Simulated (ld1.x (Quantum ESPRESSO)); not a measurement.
**U ultrasoft: all-electron and pseudo phase curves**

* Element: uranium (U)
* Generator: ld1.x (Quantum ESPRESSO) 7.5
* Type: ultrasoft
* Functional: PW91
* Relativity: fully relativistic
* Frozen core: [Xe] 4f14 5d10
* Valence charge: 14
* Reference configuration: 5f3 6s2 6p6 6d1 7s1 7p0 (charge +1)
* Partial waves: 6s (bound): rcut 2.25, rcutus 2.85 bohr; 7s (bound): rcut 2.25, rcutus 2.85 bohr; 6p (bound): rcut 2.30, rcutus 2.95 bohr; 7p (bound, empty): rcut 2.30, rcutus 2.95 bohr; 6d (bound): rcut 2.50, rcutus 3.05 bohr; 6d channel at 0.85 Ry: rcut 2.50, rcutus 3.05 bohr; 5f (bound): rcut 0.85, rcutus 1.10 bohr; 5f channel at -0.2 Ry: rcut 0.85, rcutus 1.10 bohr
* Local potential: all-electron potential smoothed inside 2.90 bohr (lloc = -1)
* Core correction: none
* Augmentation charge: PSQ, inside the norm-conserving radii

Open shells are filled in proportion to 2j + 1 (rel_dist='average').

The phase is arctan(r·u′/u) with u = r·R(r), unwrapped; energies in Ry, scanned from -6 to 5 Ry. A pole is an energy at which the radial function vanishes at the test radius. The pseudo phase is shifted by a multiple of π to meet the all-electron one at the reference energy, and phase errors are pseudo minus all-electron; the curves can meet again beyond the range given. Levels narrower than the energy grid can be missing from the lists of poles.

```json
{"channel": "s", "radius (bohr)": "3.31", "reference energy (Ry)": "-0.69", "poles, all-electron": "-3.92, 1.20", "poles, pseudo": "-3.92, 1.22", "unbroken range about the reference energy with phases within 0.05 rad": "below 3.3", "phase error 1 Ry above the reference energy (rad)": "+0.001"}
{"channel": "p1/2", "radius (bohr)": "3.31", "reference energy (Ry)": "-0.45", "poles, all-electron": "-2.58, 2.13", "poles, pseudo": "-2.57, -1.64, 0.48", "unbroken range about the reference energy with phases within 0.05 rad": "-0.9 to -0.3", "phase error 1 Ry above the reference energy (rad)": "-0.446"}
{"channel": "p3/2", "radius (bohr)": "3.31", "reference energy (Ry)": "-0.38", "poles, all-electron": "-1.84, 2.89", "poles, pseudo": "-2.21, -1.84, 2.76", "unbroken range about the reference energy with phases within 0.05 rad": "above -2.1", "phase error 1 Ry above the reference energy (rad)": "-0.046"}
{"channel": "d3/2", "radius (bohr)": "3.31", "reference energy (Ry)": "-0.61", "poles, all-electron": "0.04, 4.85", "poles, pseudo": "0.04", "unbroken range about the reference energy with phases within 0.05 rad": "-1.8 to 2.0", "phase error 1 Ry above the reference energy (rad)": "+0.000"}
{"channel": "d5/2", "radius (bohr)": "3.31", "reference energy (Ry)": "-0.57", "poles, all-electron": "0.16", "poles, pseudo": "0.16", "unbroken range about the reference energy with phases within 0.05 rad": "below 2.1", "phase error 1 Ry above the reference energy (rad)": "+0.000"}
{"channel": "f5/2", "radius (bohr)": "3.31", "reference energy (Ry)": "-0.72", "poles, all-electron": "-0.65, 2.73", "poles, pseudo": "-0.65, 2.75", "unbroken range about the reference energy with phases within 0.05 rad": "below 4.5", "phase error 1 Ry above the reference energy (rad)": "+0.000"}
{"channel": "f7/2", "radius (bohr)": "3.31", "reference energy (Ry)": "-0.66", "poles, all-electron": "-0.58, 2.78", "poles, pseudo": "-0.58, 2.81", "unbroken range about the reference energy with phases within 0.05 rad": "below 4.5", "phase error 1 Ry above the reference energy (rad)": "+0.000"}
```

An occupied level of the Bessel-basis test differs from the generator's by 0.05 Ry, so cutoffs and ghosts were not judged. Its overlap operator is not positive definite in a basis up to 400 Ry (lowest eigenvalue p1/2 -2.64, p3/2 -0.32, d3/2 -0.77, d5/2 -0.24), so the file is unfit for use: the generalised eigenproblem breaks down once the basis is large enough, and its test numbers describe a broken file.

Phases in the d5/2 channel:

```csv
E (Ry),all-electron,pseudo
-6.00,1.440,1.439
-5.48,1.433,1.432
-4.96,1.424,1.424
-4.44,1.414,1.414
-3.92,1.402,1.402
-3.40,1.385,1.386
-2.88,1.363,1.364
-2.36,1.330,1.330
-1.84,1.272,1.273
-1.32,1.136,1.137
-0.80,0.369,0.370
-0.28,-1.342,-1.341
0.24,-1.595,-1.595
0.76,-1.711,-1.711
1.28,-1.837,-1.836
1.80,-2.111,-2.101
2.32,-3.314,-3.194
2.84,-4.300,-4.240
3.36,-4.521,-4.484
3.88,-4.612,-4.580
4.40,-4.665,-4.633
4.92,-4.704,-4.668
```

Run time: the run behind this needed 9 s on one thread (processor not recorded).
